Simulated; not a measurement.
```yaml
crystal:
  periodic: [false, false, false]
  atoms:
    - {symbol: C, position_ang: [-1.927803, 0.734095, 0.670817]}
    - {symbol: C, position_ang: [-0.552964, 0.197835, 0.408043]}
    - {symbol: C, position_ang: [-0.424069, -1.219552, -0.112469]}
    - {symbol: C, position_ang: [0.983144, -1.308310, -0.709768]}
    - {symbol: C, position_ang: [1.293693, 0.111857, -1.199130]}
    - {symbol: C, position_ang: [0.523123, 1.010268, -0.261302]}
    - {symbol: C, position_ang: [0.610292, 0.707170, 1.207334]}
    - {symbol: H, position_ang: [-2.420175, 0.184681, 1.479352]}
    - {symbol: H, position_ang: [-1.893571, 1.787076, 0.960473]}
    - {symbol: H, position_ang: [-2.559002, 0.650609, -0.219601]}
    - {symbol: H, position_ang: [-0.601026, -1.975991, 0.658565]}
    - {symbol: H, position_ang: [-1.179931, -1.371468, -0.892037]}
    - {symbol: H, position_ang: [1.700279, -1.605465, 0.059135]}
    - {symbol: H, position_ang: [1.055357, -2.051068, -1.506295]}
    - {symbol: H, position_ang: [2.367766, 0.319013, -1.216335]}
    - {symbol: H, position_ang: [0.920315, 0.254025, -2.218859]}
    - {symbol: H, position_ang: [0.329752, 2.035420, -0.557308]}
    - {symbol: H, position_ang: [1.366610, 0.014752, 1.560458]}
    - {symbol: H, position_ang: [0.408220, 1.525054, 1.888907]}
basis:
  gaussian: {orbitals: def2-TZVPP}
total_charge: 2
magnetization: {spin_polarized: true, initial_magnetization: 0}
hamiltonian: {xc: {name: wB97}}
output: {forces: true}
```

```sh
$ dft run in.yaml --threads 2 --pin off --events-out ev --progress --plain --max-ram 32768MiB --backend cuda --devices 0, --max-vram 18GiB
```

Shortened log:

```
Functional definition: wB97
1968 factors; their error is unknown
634 factors; integrals over basis functions are off by at most 1.8e-5 eV
mean field evaluation 1: about -7417.3196 eV, gradient 5.1e1 eV
mean field evaluation 2: about -7421.1827 eV, gradient 4.5e1 eV
mean field evaluation 4: about -7430.3847 eV, gradient 3.7e0 eV
mean field evaluation 8: about -7430.5080 eV, gradient 3.9e-1 eV
mean field evaluation 16: about -7430.4488 eV, gradient 2.6e-2 eV
mean field evaluation 32: about -7430.4488 eV, gradient 6.1e-5 eV
mean field -7430.71108540 eV, -273.0735956716 hartree, gradient 4.3e-6 eV, S^2 0.840364; 11 other end points of the search recorded, 0 dependent functions left out
reference -7430.71107390 eV, -273.0735952490 hartree; 26, 26 occupied and 359, 359 virtual orbitals, 1968 factors
Total energy: -7430.71107390 eV, -273.0735952490 hartree
Atom 0 at    -1.927803     0.734095     0.670817 Å, force     1.705950     1.129904     0.073739 eV/Å
Atom 1 at    -0.552964     0.197835     0.408043 Å, force    -6.968875    -5.048418     0.785756 eV/Å
Atom 2 at    -0.424069    -1.219552    -0.112469 Å, force     1.645632     1.120238    -0.134122 eV/Å
Atom 3 at     0.983144    -1.308310    -0.709768 Å, force    -0.349952     0.123914    -0.480575 eV/Å
Atom 4 at     1.293693     0.111857    -1.199130 Å, force    -1.857448    -0.873591     1.724027 eV/Å
Atom 5 at     0.523123     1.010268    -0.261302 Å, force     5.362148     1.937583    -2.361064 eV/Å
Atom 6 at     0.610292     0.707170     1.207334 Å, force     1.617134     2.037582     0.831415 eV/Å
Atom 7 at    -2.420175     0.184681     1.479352 Å, force    -0.122149    -0.410938     0.169204 eV/Å
Atom 8 at    -1.893571     1.787076     0.960473 Å, force    -0.119652     0.052690     0.114935 eV/Å
Atom 9 at    -2.559002     0.650609    -0.219601 Å, force    -0.103334    -0.330035    -0.247822 eV/Å
Atom 10 at    -0.601026    -1.975991     0.658565 Å, force    -0.537258     0.014383     0.379204 eV/Å
Atom 11 at    -1.179931    -1.371468    -0.892037 Å, force    -0.313353    -0.179799    -0.099480 eV/Å
Atom 12 at     1.700279    -1.605465     0.059135 Å, force     0.293040    -0.254728     0.115247 eV/Å
Atom 13 at     1.055357    -2.051068    -1.506295 Å, force     0.054192     0.001597     0.035973 eV/Å
Atom 14 at     2.367766     0.319013    -1.216335 Å, force     0.417500     0.765708    -0.150060 eV/Å
Atom 15 at     0.920315     0.254025    -2.218859 Å, force     0.148214     0.147040    -0.556664 eV/Å
Atom 16 at     0.329752     2.035420    -0.557308 Å, force    -0.419810     0.353504     0.270115 eV/Å
Atom 17 at     1.366610     0.014752     1.560458 Å, force     0.003706    -0.854300    -0.414249 eV/Å
Atom 18 at     0.408220     1.525054     1.888907 Å, force    -0.455686     0.267666    -0.055579 eV/Å
Dipole moment:    -0.042665     0.298448     0.189929 e Å
```

Q: What is wrong with this run?

A: The charge is far from anything that the molecule holds. The run converged. The result belongs to that input, not to the molecule as meant.
